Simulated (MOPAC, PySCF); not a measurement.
[Zn(OCH3)(Cl)], neutral singlet in the gas phase. 

Cartesian coordinates (Å):
```xyz
7

Zn    -0.0313     0.3394    -0.0426
O     -1.7648     0.3303     0.3610
C     -2.7238    -0.4463    -0.3236
H     -2.8184    -0.1915    -1.4087
H     -3.7212    -0.2586     0.1371
H     -2.5420    -1.5481    -0.2573
Cl     2.0459     0.5036    -0.3472
```
Charge 0, spin multiplicity 1.

All levels are single points at this geometry (BP86-D3(BJ)/def2-SVP); Pople sets use spherical d functions. Orbital energies aren't observables, and empty levels follow the basis.

TPSSh-D3(BJ)/def2-TZVP in PySCF gives HOMO (eV) = -6.94.

Estimate the HOMO (eV) from each of these levels: B3LYP-D3(BJ)/def2-TZVP in PySCF; PBE-D3(BJ)/def2-TZVP in PySCF; B3LYP/6-311+G** (LANL2DZ on Zn) in PySCF; B3LYP/6-31G* (LANL2DZ on Zn) in PySCF; B3LYP/LANL2DZ in PySCF; M06-2X/6-31G* (LANL2DZ on Zn) in PySCF; HF/STO-3G in PySCF; PM3 in MOPAC.


```csv
level,HOMO (eV)
B3LYP-D3(BJ)/def2-TZVP in PySCF,-7.54
PBE-D3(BJ)/def2-TZVP in PySCF,-6.26
B3LYP/6-311+G** (LANL2DZ on Zn) in PySCF,-7.50
B3LYP/6-31G* (LANL2DZ on Zn) in PySCF,-7.22
B3LYP/LANL2DZ in PySCF,-7.30
M06-2X/6-31G* (LANL2DZ on Zn) in PySCF,-9.06
HF/STO-3G in PySCF,-5.97
PM3 in MOPAC,-10.81
```
